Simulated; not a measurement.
Start from `C[SiH](Cl)[GeH3]` and change one atom or group to get `C[SiH](Cl)CN`.

PBE0-D4/def2-TZVP geometries, multiplicity 1. Each molecule was computed in one conformer, which needn't be the lowest.

Scalar relativity is left out up to krypton.

| property | `C[SiH](Cl)[GeH3]` |
| --- | --- |
| HOMO–LUMO gap (PBE0/def2-TZVPP) / eV | 7.85 |
| HOMO energy (B3LYP/def2-TZVPP) / eV | -7.70 |
| HOMO–LUMO gap (ωB97M-V/def2-TZVPP) / eV | 11.73 |
| size of the dipole moment (PBE/def2-TZVPP) / D | 1.69 |
| HOMO energy (PBE0/def2-TZVPP) / eV | -7.90 |
| LUMO energy (B3LYP/def2-TZVPP) / eV | -0.22 |

Task: Give the same properties after the change, and the shifts. (Estimate.)

Result: Computed: 
```tsv
property	`C[SiH](Cl)CN`	shift
HOMO–LUMO gap (PBE0/def2-TZVPP) / eV	7.71	-0.14
HOMO energy (B3LYP/def2-TZVPP) / eV	-6.74	0.96
HOMO–LUMO gap (ωB97M-V/def2-TZVPP) / eV	11.75	0.02
size of the dipole moment (PBE/def2-TZVPP) / D	2.23	0.54
HOMO energy (PBE0/def2-TZVPP) / eV	-6.97	0.93
LUMO energy (B3LYP/def2-TZVPP) / eV	0.48	0.70
```

With PBE0 the HOMO rises by 0.93 eV and the LUMO rises by 0.78 eV, so the gap narrows by about 0.15 eV. PBE moves the HOMO by 1.27 eV and ωB97M-V by 0.56 eV. Dipoles are sizes alone; their direction can turn.

B3LYP here is the variant with VWN-RPA as its local correlation; programs differ in this.

Positive LUMOs are unbound, so they and the gaps depend on the basis.

Wall-clock times of runs on species here (11 to 13 atoms): PBE0-D4/def2-TZVPP single point (2 runs), 3.3 s each; B97M-V/def2-TZVPP single point, 9.5 s; wB97M-V/def2-TZVPP single point (2 runs), 12 s each; PBE0-D4/def2-TZVP relaxation (2 runs), 24 to 26 s each; PBE0-D4/def2-TZVP vibrational analysis, 2.2 min. They ran on 4 threads of Arm Neoverse V2. The hosts were shared with other jobs. The program was a development build.
